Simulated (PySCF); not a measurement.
Compound: C3H10SSi2.
Numbering: `[SiH3:1][S:2][SiH2:3][CH:4]1[CH2:5][CH2:6]1` (hydrogens: H7, H8, H9 on Si1; H10, H11 on Si3; H12 on C4; H13, H14 on C5; H15, H16 on C6)

Torsions of this conformer, `[SiH3:1][S:2][SiH2:3][CH:4]1[CH2:5][CH2:6]1`: Si1–S2–Si3–C4 -176°, S2–Si3–C4–C5 145°.

The closed-shell ground state was solved at several levels (PySCF, density fitting, gas phase, non-relativistic). Isolated species at its PBE0-D3(BJ)/def2-SVP geometry (one conformer only).

```tsv
level	basis functions	total energy (Eh)	HOMO (eV)	LUMO (eV)	gap (eV)	dipole (D)
KT3/pcSseg-1	173	-1106.8784	-6.23	-0.85	5.38	1.32
PBE0/pcSseg-1	173	-1096.9427	-7.36	-0.08	7.28	1.41
```

Task: Estimate the row for PBE0/def2-SVPD, a basis of 215 functions; the other rows only guide the guess.

Result: Total energy -1096.6238 Eh, HOMO -7.32 eV, LUMO -0.18 eV, gap 7.14 eV, dipole 1.29 D.

Task: Over all these levels, which gives the widest orbital gap and which the narrowest?

Result: PBE0/pcSseg-1 (global hybrid, 25 % exact exchange) has the widest, 7.28 eV, and KT3/pcSseg-1 (GGA) the narrowest, 5.38 eV. The two share the basis. From the narrowest to the widest the HOMO moves by -1.13 eV and the LUMO by +0.77 eV.

Task: How far do the dipole and the HOMO energy spread over the levels?

Result: The dipole runs from 1.29 to 1.41 D (mean 1.34 D) and the HOMO from -7.36 to -6.23 eV.

Wall time of the runs with 16 atoms in the input: PBE0/pcSseg-1 NMR shielding, 21 s; KT3/pcSseg-1 NMR shielding, 22 s; TDDFT PBE0/def2-SVPD, 2 min. They ran on one thread (processor not recorded). Each time covers all that its run computed.
